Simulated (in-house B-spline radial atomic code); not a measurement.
# One electron outside the [Xe] 4f14 5d10 core: Sg²⁷⁺

Computed with an all-electron radial atomic-structure program (B-spline basis), no-pair Dirac-Coulomb Hamiltonian, finite nucleus. Rungs: frozen-core Dirac-Hartree-Fock (DHF); Brueckner orbitals from the second-order correlation potential; the same with the Coulomb interaction screened by the core and the hole-particle interaction summed; Breit and QED terms from differences of relaxed Dirac-Fock atoms, where computed. Partial waves beyond l = 6 are extrapolated. The tables show a selection of states; those near core-excited levels, with erratic corrections or far from their DHF start are never shown.

Removal energies (eV):

```json
{"state": "5f5/2", "DHF": "672.595", "second order": "676.106", "screened": "675.676", "Breit + QED": "-", "final": "-"}
{"state": "6s1/2", "DHF": "668.329", "second order": "672.537", "screened": "671.718", "Breit + QED": "-1.26", "final": "670.458"}
{"state": "5f7/2", "DHF": "666.729", "second order": "670.07", "screened": "669.667", "Breit + QED": "-", "final": "-"}
{"state": "6p1/2", "DHF": "625.028", "second order": "?", "screened": "?", "Breit + QED": "?", "final": "?"}
{"state": "6p3/2", "DHF": "566.476", "second order": "?", "screened": "?", "Breit + QED": "?", "final": "?"}
```

**Question.** What does correlation do to 6p3/2?

**Answer.** It adds 3.945 eV to the removal energy in second order and 3.123 eV with screening; Breit and QED add -0.523 eV, for a final 569.077 eV.

**Question.** What does correlation do to 6p1/2?

**Answer.** It adds 4.346 eV to the removal energy in second order and 3.485 eV with screening; Breit and QED add -1.15 eV, for a final 627.358 eV.

Magnetic hyperfine constants per unit nuclear g factor (MHz, nucleus as a uniformly magnetised ball; they apply to isotopes with nuclear spin):

| state | DHF | + core polarisation | + Brueckner |
| --- | --- | --- | --- |
| 6s1/2 | 1.277e+06 | 1.345e+06 | 1.354e+06 |
| 6p1/2 | 477300 | 502300 | 507800 |
| 6p3/2 | 20420 | 24110 | 24650 |

The calculation behind this took 7.5 min of wall time on one thread (processor not recorded).
